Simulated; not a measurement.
Computed with an electronic-structure code on PBE0-D4/def2-TZVP structures; ΔE is electronic, products minus reactants. CCSD(T)/CBS adds triple-zeta CCSD(T) − MP2 to the extrapolated MP2 energy (def2 sets, frozen cores). DFT in def2-TZVPP. For As outer-core shells are correlated without core-valence functions, which leaves a few kJ/mol of doubt a bond. Scalar relativity is left out up to krypton. Each species was taken in one conformer, which may not be the lowest.

Reaction (substitution at a C–N bond): `CN([SiH3])[AsH2]` + `C=N[SiH2]N` → `C=N[SiH2]NC` + `[SiH3]N[AsH2]`

| level | ΔE (eV) |
| --- | --- |
| B2PLYP | -0.03 |
| HF/def2-TZVPP | -0.11 |

(1) What does CCSD(T)/CBS give? (Estimate.)

Largest T1 diagnostic among the species: 0.012.

Results:

(1) The program gave: 0.00 eV. The listed levels differ from it by -0.03, -0.11 eV.

In def2-TZVPP, CCSD(T) changes the Hartree–Fock value by +0.11 eV (the triples alone add +0.02 eV) and MP2 changes it by +0.13 eV. The D4 term adds +0.04 eV with B3LYP and +0.02 eV with PBE0; it sums over pairs of atoms, weighted by their polarisabilities, and B3LYP, whose exchange is more repulsive, gets the larger term.

B3LYP here is the variant with VWN-RPA as its local correlation; programs differ in this.

CCSD(T)/CBS has its own doubt, a few kJ/mol and more with outer-core shells, so smaller differences from it don't rank the levels.

Wall times of runs on species here (9 to 13 atoms): PBE0-D4/def2-TZVPP single point (4 runs), 2.3 to 4.2 s each; CCSD(T)/def2-TZVPP single point (4 runs), 62 s to 4.2 min each. They ran on 2 to 4 threads of various Arm Neoverse and Intel Xeon processors. The hosts were shared with other jobs. The program was a development build.
